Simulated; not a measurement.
Stepwise reaction of `C=C[CH2][GeH]([F])[F]` with hydrogen, as a gas-phase model of exchange steps in deposition or etching. ΔE in kJ/mol; ΔG adds harmonic PBE0-D4 terms to CCSD(T)/CBS, at 1 bar.

Program: an electronic-structure code. Geometries: PBE0-D4/def2-TZVP. ΔE: electronic, gas phase. CCSD(T)/CBS is the MP2 limit (def2-TZVPP, def2-QZVPP) plus CCSD(T) − MP2 in def2-TZVPP, frozen cores. This one scheme is used for every species. DFT in def2-TZVPP. B3LYP here is the variant with VWN-RPA as its local correlation; programs differ in this. For Ge outer-core shells are correlated without core-valence functions, which leaves a few kJ/mol of doubt a bond. Scalar relativity is left out up to krypton. One conformer a species, not always the lowest.

| step | reaction | PBE-D4 | B3LYP-D4 | ωB97M-V | CCSD(T)/CBS | ΔG(600 K) |
| --- | --- | --- | --- | --- | --- | --- |
| 1 | `C=C[CH2][GeH]([F])[F]` + H₂ → `C=C[CH2][GeH2][F]` + H–F | 58.6 | 62.2 | 61.5 | 55.4 | 54.0 |
| 2 | `C=C[CH2][GeH2][F]` + H₂ → `C=C[CH2][GeH3]` + H–F | 42.2 | 47.6 | 46.2 | 39.3 | 37.9 |

Task: By hand: ΔE of the 2 steps together at CCSD(T)/CBS.

Result: (55.4) + (39.3) = 94.7 kJ/mol, or 47.3 kJ/mol a step.

In ΔE each step is lower than the one before. All are uphill at CCSD(T)/CBS. ΔG lies between 37.9 and 54.0 kJ/mol a step. PBE-D4 differs from CCSD(T)/CBS by 2.9 to 3.2 kJ/mol a step. Isolated molecules leave out the surface, adducts and barriers. Largest T1 diagnostic: 0.012.

Wall-clock times of runs on species here (2 to 12 atoms): CCSD(T)/def2-QZVPP single point (2 runs), 0.15 to 0.75 s each on 2 threads; PBE0-D4/def2-TZVP vibrational analysis (5 runs), 0.15 s to 3.7 min each on 2 to 4 threads, plus one NVIDIA H100 GPU for one of the runs. They ran on Arm Neoverse V1 or Intel Xeon Platinum 8488C (where recorded). Some hosts and some GPUs were shared, so the times are rough. The program was a development build.
